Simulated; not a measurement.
Isomers of CH6BFGe, relaxed with PBE0-D4/def2-TZVP; electronic energies, one conformer each and not always the lowest. Functionals use def2-TZVPP; CBS adds triple-zeta CCSD(T) − MP2 to the MP2 limit of def2-TZVPP and def2-QZVPP.

Outer-core shells of Ge are correlated without core-valence functions. Scalar relativity is left out up to krypton. Spin–orbit coupling is left out.

Task: Order them by energy at frozen-core CCSD(T)/CBS, lowest first. (Best estimate.)
A. `C[B](F)[GeH3]`
B. `[BH2][GeH]([CH3])[F]`
C. `B[CH](F)[GeH3]`
D. `B[CH2][GeH2][F]`
E. `C[BH][GeH2][F]`
F. `FB[CH2][GeH3]`

Result: F (0.0 kcal/mol), A (2.9 kcal/mol), D (20.9 kcal/mol), E (24.9 kcal/mol), B (28.0 kcal/mol), C (62.5 kcal/mol).

Task: How do MP2/CBS(def2), HF/CBS(def2), PBE0-D4, B3LYP place them (kcal/mol, against `FB[CH2][GeH3]`)? (An estimate is asked.)

Result: The calculation gave: 
```json
{"isomer": "`C[BH][GeH2][F]`", "MP2/CBS(def2)": "25.9", "HF/CBS(def2)": "23.5", "PBE0-D4": "24.3", "B3LYP": "23.4"}
{"isomer": "`C[B](F)[GeH3]`", "MP2/CBS(def2)": "4.3", "HF/CBS(def2)": "4.3", "PBE0-D4": "1.3", "B3LYP": "1.6"}
{"isomer": "`B[CH](F)[GeH3]`", "MP2/CBS(def2)": "64.7", "HF/CBS(def2)": "65.6", "PBE0-D4": "60.0", "B3LYP": "60.5"}
{"isomer": "`[BH2][GeH]([CH3])[F]`", "MP2/CBS(def2)": "28.7", "HF/CBS(def2)": "26.6", "PBE0-D4": "29.4", "B3LYP": "28.2"}
{"isomer": "`B[CH2][GeH2][F]`", "MP2/CBS(def2)": "20.4", "HF/CBS(def2)": "19.1", "PBE0-D4": "21.8", "B3LYP": "21.0"}
```

B3LYP here is the variant with VWN-RPA as its local correlation; programs differ in this.

Wall-clock times of runs on species here (10 atoms): PBE0-D4/def2-TZVPP single point (6 runs), 1.2 to 3.7 s each; MP2/def2-QZVPP single point (6 runs), 8.5 to 29 s each; PBE0-D4/def2-TZVP relaxation (6 runs), 9 to 51 s each; PBE0-D4/def2-TZVP vibrational analysis (2 runs), 53 s to 2.4 min each; CCSD(T)/def2-TZVPP single point (6 runs), 43 s to 2.5 min each. They ran on 4 threads of various AMD EPYC, Arm Neoverse and Intel Xeon processors. The hosts were shared with other jobs. The program was a development build.
